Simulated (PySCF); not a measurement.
# Ra(MeCOO)2 at several levels of theory

Computed with PySCF 2.14.0 (density fitting, no spin-orbit coupling) at the geometry relaxed with TPSS:

```xyz
15
Ra(MeCOO)2 (singlet)
Ra    0.0083    0.0000    0.0000
O     0.7854    0.7956    2.4516
O    -0.8027   -0.7983    2.4398
C    -0.0126   -0.0026    3.0566
C     0.0015   -0.0139    4.5801
H    -0.8493   -0.5862    4.9793
H     0.9435   -0.4771    4.9252
H    -0.0114    1.0197    4.9642
O     0.7854   -0.7956   -2.4516
O    -0.8027    0.7983   -2.4398
C    -0.0126    0.0026   -3.0566
C     0.0015    0.0139   -4.5801
H    -0.8493    0.5862   -4.9793
H     0.9435    0.4771   -4.9252
H    -0.0114   -1.0197   -4.9642
```

```json
{"level": "TPSS", "basis": "Ra CRENBL with ECP78, O def2-SVP, C def2-SVP, H def2-SVP", "state": "singlet", "HOMO (eV)": "-5.52", "gap (eV)": "3.90", "charge on Ra1 (e)": "1.19", "dipole about the centre of mass (D)": "0.23", "largest force component (eV/Å)": "0.03"}
{"level": "BP86", "basis": "the same", "state": "singlet", "HOMO (eV)": "-5.53", "gap (eV)": "3.92", "charge on Ra1 (e)": "1.16", "dipole about the centre of mass (D)": "0.24", "largest force component (eV/Å)": "0.16"}
{"level": "BLYP", "basis": "the same", "state": "singlet", "HOMO (eV)": "-5.29", "gap (eV)": "3.48", "charge on Ra1 (e)": "1.11", "dipole about the centre of mass (D)": "0.24", "largest force component (eV/Å)": "0.24"}
{"level": "HF", "basis": "the same", "state": "singlet", "HOMO (eV)": "-10.91", "gap (eV)": "11.52", "charge on Ra1 (e)": "1.49", "dipole about the centre of mass (D)": "0.21", "largest force component (eV/Å)": "1.76"}
{"level": "revPBE", "basis": "the same", "state": "singlet", "HOMO (eV)": "-5.38", "gap (eV)": "3.58", "charge on Ra1 (e)": "1.15", "dipole about the centre of mass (D)": "0.24", "largest force component (eV/Å)": "0.22"}
```

Charges are Mulliken's, which hang on the basis. The relaxation used the grid (50, 194), these runs (75, 302) or, all-electron (x2c bases, spin-free X2C Hamiltonian), (99, 590).

Problem. What does TPSS with Ra CRENBL with ECP78, O def2-TZVP, C def2-TZVP, H def2-TZVP give here?

Solution. state singlet, HOMO (eV) -5.68, gap (eV) 4.06, charge on Ra1 (e) 1.43, dipole about the centre of mass (D) 0.17, largest force component (eV/Å) 0.27. Time: 49 s on 4 threads of Intel(R) Xeon(R) Platinum 8488C (Sapphire Rapids), with other jobs on the host, from free ions and atoms.

In the first row's basis the gap widens with exact exchange: 3.5 to 3.9 eV for BLYP, revPBE, TPSS, BP86 (none); 11.5 eV for Hartree–Fock (rising or full at long range).

No frequency check is given that shows the relaxed geometry to be a minimum.
